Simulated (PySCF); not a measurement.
Compound: C7H20BP.
Geometry (PBE0-D3(BJ)/def2-SVP, Å), atoms numbered from 1 in this order:
```
atom  x, y, z in Å
B1    -0.178   -2.134   -0.890
P2    -0.042   -0.276   -0.451
C3    -0.043    0.796   -1.928
C4     1.505    0.184    0.457
C5     1.562   -0.522    1.808
C6     2.735   -0.129   -0.390
C7    -1.439    0.329    0.603
C8    -1.334    1.798    0.993
C9    -2.779    0.001   -0.050
H10   -0.296   -2.730    0.174
H11    0.854   -2.404   -1.493
H12   -1.171   -2.220   -1.602
H13   -1.032    0.744   -2.405
H14    0.694    0.406   -2.644
H15    0.195    1.842   -1.686
H16    1.456    1.276    0.619
H17    2.498   -0.266    2.329
H18    1.532   -1.615    1.680
H19    0.729   -0.237    2.468
H20    3.647    0.161    0.155
H21    2.735    0.413   -1.347
H22    2.796   -1.205   -0.612
H23   -1.348   -0.293    1.511
H24   -2.174    2.074    1.651
H25   -1.385    2.456    0.111
H26   -0.405    2.028    1.536
H27   -3.602    0.247    0.639
H28   -2.936    0.589   -0.969
H29   -2.850   -1.063   -0.312
```

All values: PBE0/pcSseg-1 (PySCF, non-relativistic), on one gas-phase PBE0-D3(BJ)/def2-SVP geometry that isn't relaxed in the solvent. The solvent is an IEF-PCM continuum (van der Waals radii × 1.2). Specific hydrogen bonds and non-electrostatic terms are outside this model.

Gas phase at PBE0/pcSseg-1: HOMO -7.74 eV, LUMO 0.81 eV, dipole 5.13 D.

What does the continuum do to the energy, the frontier levels and the dipole at PBE0/pcSseg-1 in dichloromethane and methanol?

| solvent | ε | E(solvent) − E(gas) (kcal/mol) | polarisation term (kcal/mol) | distortion of the solute (kcal/mol) | HOMO (eV) | LUMO (eV) | dipole (D) |
| --- | --- | --- | --- | --- | --- | --- | --- |
| dichloromethane | 8.93 | -6.44 | -7.87 | 1.43 | -7.88 | 1.19 | 6.81 |
| methanol | 32.61 | -7.46 | -9.44 | 1.98 | -7.90 | 1.23 | 7.12 |

The polarisation term is half the interaction of the solute with the surface charges that it induces; the rest is the cost of distorting the solute's density. The sum is the electrostatic part of solvation alone. From dichloromethane to methanol the lowering changes by a factor 1.16, Onsager's factor (ε − 1)/(2ε + 1) by 1.14 and ε itself by 3.7.

Which radius a makes the point-dipole formula ΔE = −[(ε − 1)/(2ε + 1)]·μ²/a³ give the value in methanol, with the gas-phase dipole?

μ = 2.017 au and |ΔE| = 0.01189 Eh give a = 2.89 Å; the farthest nucleus lies 3.66 Å from the centroid of the nuclei, so such a sphere wouldn't even hold the nuclei. The formula assumes a rigid point dipole at the centre of a sphere.

Give the dipole vector in the frame of the coordinates (D, pointing from negative to positive charge), gas and methanol.

Gas (0.35, 4.91, 1.42), solvent (0.50, 6.86, 1.87). Its length changes by +39 % and its direction by less than 1°.

Which Hirshfeld charges (PBE0/pcSseg-1) respond most in dichloromethane (means over atoms taken as equivalent)?

```tsv
atoms	environment	gas (e)	solvent (e)	change
B1	four-coordinate boron	-0.170	-0.186	-0.016
H10/H11/H12	B–H hydrogen	-0.088	-0.102	-0.014
H16/H23	methine hydrogen	+0.041	+0.047	+0.006
H13/H14/H15	methyl hydrogen	+0.053	+0.058	+0.005
P2	phosphorus bonded to B and 3 C	+0.370	+0.374	+0.004
C4/C7	sp3 carbon bound to phosphorus	-0.049	-0.046	+0.003
C3	sp3 carbon bound to phosphorus	-0.148	-0.145	+0.003
H20 (×6)	methyl hydrogen	+0.042	+0.044	+0.002
```

Which Mayer bond orders change most in dichloromethane?

```tsv
bond	length (Å)	gas	solvent	change
P2–C3	1.824	0.991	1.007	+0.016
B1–P2	1.914	0.876	0.890	+0.014
B1–H12	1.225	0.918	0.931	+0.013
P2–C4	1.852	0.913	0.925	+0.012
B1–H11	1.225	0.923	0.934	+0.011
P2–C7	1.852	0.915	0.925	+0.010
B1–H10	1.225	0.924	0.934	+0.010
C7–C8	1.524	1.003	1.007	+0.004
```

Time: 79 s; peak memory 1.5 GiB. Hardware: one thread of an Intel Xeon Platinum 8488C (shared host). This is the whole shielding run at PBE0/pcSseg-1 in methanol, SCF included.
